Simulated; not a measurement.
The protactinium ion Pa81+, configuration [Ne] (the NIST ground configuration).

All-electron calculation, Dirac Kohn-Sham, LB94 model potential, spin-unpolarised, spherical densities, finite nucleus; Fermi nuclear charge, rms radius 5.6995 fm. Program: a radial shooting solver on a logarithmic mesh with Libxc functionals.

Energy parts (eV):
part                   energy
kinetic             620631.89
electron-nucleus  -1126741.03
Hartree              29101.69
(The LB94 potential has no energy functional, so no total or exchange-correlation energy is given.)

Orbitals (lengths in bohr, moments of r in powers of bohr; <r^-3> diverges for s and p1/2):
[
 {"orbital": "1s1/2", "occ.": "2", "eigenvalue (eV)": "-121441.5", "<r^4>": "2.057e-07", "<r^-3>": "-", "<r>": "0.01385", "<1/r>": "120.3", "small-component weight": "1.24e-01"},
 {"orbital": "2s1/2", "occ.": "2", "eigenvalue (eV)": "-29009.28", "<r^4>": "0.00002642", "<r^-3>": "-", "<r>": "0.05669", "<1/r>": "30.77", "small-component weight": "2.99e-02"},
 {"orbital": "2p1/2", "occ.": "2", "eigenvalue (eV)": "-28408.84", "<r^4>": "0.00001494", "<r^-3>": "-", "<r>": "0.04583", "<1/r>": "30.74", "small-component weight": "3.00e-02"},
 {"orbital": "2p3/2", "occ.": "4", "eigenvalue (eV)": "-24643.67", "<r^4>": "0.00002716", "<r^-3>": "35340", "<r>": "0.05557", "<1/r>": "22.87", "small-component weight": "2.57e-02"}
]

The highest occupied level is 2p3/2 at -24644 eV. The density falls to 0.001 e/bohr^3 at r = 0.26 bohr. For comparison, the ionisation energy in NIST's Atomic Spectra Database is 24660 eV (theoretical). In exact Kohn-Sham theory the highest level is minus the ionisation energy, but local and semilocal functionals leave it too shallow, through self-interaction and a potential that decays too fast; potentials with the right tail come closer. Summed over all electrons, <r^2> = 0.02858 bohr^2, which gives a Langevin (diamagnetic) susceptibility term of -0.0226 x 10^-6 cm^3/mol.

Timing: the run behind this took 0.04 s (wall time) on one thread (processor not recorded).
